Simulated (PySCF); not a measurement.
Intended: HAl, singlet, at a GFN2-xTB geometry (such geometries of metal compounds can be far from the true shape), HF/pcseg-1 run with PySCF.

Input for PySCF:
```python
from pyscf import gto, scf

mol = gto.Mole()
mol.atom = '''
    Al   -0.000000   -0.000000   -0.115220
    H     0.000000    0.000000    1.497855
'''
mol.basis = 'pcseg-1'
mol.charge = 0
mol.spin = 0
mol.verbose = 4
mol.unit = 'Bohr'
mol.build()

mf = scf.RHF(mol)
mf.kernel()
mf.analyze()
```

The log (banner, timings and long lists left out):

```
PySCF version 2.14.0

[INPUT] verbose = 4
[INPUT] num. atoms = 2
[INPUT] num. electrons = 14
[INPUT] charge = 0
[INPUT] spin (= nelec alpha-beta = 2S) = 0
[INPUT] symmetry False subgroup None
[INPUT] Mole.unit = Bohr
[INPUT] Symbol           X                Y                Z      unit          X                Y                Z       unit  Magmom
[INPUT]  1 Al     0.000000000000   0.000000000000  -0.060971798242 AA    0.000000000000   0.000000000000  -0.115220000000 Bohr   0.0
[INPUT]  2 H      0.000000000000   0.000000000000   0.792630731263 AA    0.000000000000   0.000000000000   1.497855000000 Bohr   0.0

nuclear repulsion = 8.0591417014088
number of shells = 5
number of NR pGTOs = 51
number of NR cGTOs = 23
basis = pcseg-1
ecp = {}

******** <class 'pyscf.scf.hf.RHF'> ********
method = RHF
initial guess = minao
damping factor = 0
level_shift factor = 0
DIIS = <class 'pyscf.scf.diis.CDIIS'>
diis_start_cycle = 1
diis_space = 8
diis_damp = 0
SCF conv_tol = 1e-09
SCF conv_tol_grad = None
SCF max_cycles = 50
direct_scf = True
direct_scf_tol = 1e-13
Set gradient conv threshold to 3.16228e-05
Initial guess from minao.
init E= -242.493050913337
  HOMO = -0.125623507950689  LUMO = -0.00787825249966494  gap/eV = 3.20401
cycle= 1 E= -241.955937292692  delta_E= 0.537  |g|= 0.141  |ddm|= 1.95
  HOMO = -0.268027576106771  LUMO = 0.0196725698720694  gap/eV = 7.82872
cycle= 2 E= -241.96379973913  delta_E= -0.00786  |g|= 0.0285  |ddm|= 0.331
  HOMO = -0.259585090214094  LUMO = 0.0275284542088364  gap/eV = 7.81276
cycle= 3 E= -241.964233237659  delta_E= -0.000433  |g|= 0.00444  |ddm|= 0.101
  HOMO = -0.260187358798813  LUMO = 0.0270369180801032  gap/eV = 7.81577
cycle= 4 E= -241.964251378619  delta_E= -1.81e-05  |g|= 0.000925  |ddm|= 0.0241
  HOMO = -0.260280938019602  LUMO = 0.0268997302993543  gap/eV = 7.81458
cycle= 5 E= -241.964252839857  delta_E= -1.46e-06  |g|= 0.000187  |ddm|= 0.00905
  HOMO = -0.26028333307893  LUMO = 0.0268920524759461  gap/eV = 7.81444
cycle= 6 E= -241.964252904011  delta_E= -6.42e-08  |g|= 2.07e-05  |ddm|= 0.00241
  HOMO = -0.260284525757304  LUMO = 0.0268905964910924  gap/eV = 7.81443
cycle= 7 E= -241.964252904546  delta_E= -5.35e-10  |g|= 1.89e-06  |ddm|= 0.000296
  HOMO = -0.260284538903152  LUMO = 0.0268908230435701  gap/eV = 7.81444
Extra cycle  E= -241.964252904549  delta_E= -2.84e-12  |g|= 5.71e-07  |ddm|= 2.51e-05
converged SCF energy = -241.964252904549
**** SCF Summaries ****
Total Energy =                        -241.964252904548857
Nuclear Repulsion Energy =               8.059141701408800
One-electron Energy =                 -352.314468978657430
Two-electron Energy =                  102.291074372699754
Two-electron Coulomb Energy =          120.922075679402568
DFT Exchange-Correlation Energy =      -18.631001306702814
HOMO-LUMO gap [eV] =                     7.814439629365483
**** MO energy ****
MO #1   energy= -58.4213988028108  occ= 2
MO #2   energy= -4.91008646666986  occ= 2
MO #3   energy= -3.24800987931343  occ= 2
MO #4   energy= -3.2101753016783   occ= 2
MO #5   energy= -3.21017530167828  occ= 2
MO #6   energy= -0.606030049924931 occ= 2
MO #7   energy= -0.260284538903152 occ= 2
MO #8   energy= 0.0268908230435701 occ= 0
MO #9   energy= 0.0268908230435755 occ= 0
MO #10  energy= 0.102582681004106  occ= 0
MO #11  energy= 0.252565946305406  occ= 0
MO #12  energy= 0.268961345423321  occ= 0
MO #13  energy= 0.268961345423323  occ= 0
MO #14  energy= 0.41649108388417   occ= 0
MO #15  energy= 0.599276705070931  occ= 0
 ** Mulliken pop on meta-lowdin orthogonal AOs  **
 ** Mulliken pop  **
pop of  0 Al 1s           2.00000
pop of  0 Al 2s           1.99970
pop of  0 Al 3s           1.51221
pop of  0 Al 4s           0.03288
pop of  0 Al 2px          1.99993
pop of  0 Al 2py          1.99993
pop of  0 Al 2pz          1.99936
pop of  0 Al 3px          0.00003
pop of  0 Al 3py          0.00003
pop of  0 Al 3pz          1.05653
pop of  0 Al 4px          0.00001
pop of  0 Al 4py          0.00001
pop of  0 Al 4pz          0.00231
pop of  0 Al 3dxy         0.00000
pop of  0 Al 3dyz         0.00001
pop of  0 Al 3dz^2        0.00164
pop of  0 Al 3dxz         0.00001
pop of  0 Al 3dx2-y2      0.00000
pop of  1 H 1s            1.38969
pop of  1 H 2s            0.00204
pop of  1 H 2px           0.00001
pop of  1 H 2py           0.00001
pop of  1 H 2pz           0.00365
 ** Mulliken atomic charges  **
charge of    0Al =      0.39540
charge of    1H =     -0.39540
Dipole moment(X, Y, Z, Debye):  0.00000,  0.00000,  2.68902
```

Q: Why isn't this the intended calculation, and what should change?

A: unit='Bohr' was typed over coordinates in ångström. The run ends without an error, but with the wrong result: -241.96425 Eh against -242.42938 Eh for the correct input (291.9 kcal/mol). Signs: nuclear repulsion 8.06 Eh in place of 4.26 Eh. Mend: drop the unit.
```diff
 mol.spin = 0
-mol.unit = 'Bohr'
 mol.build()
```
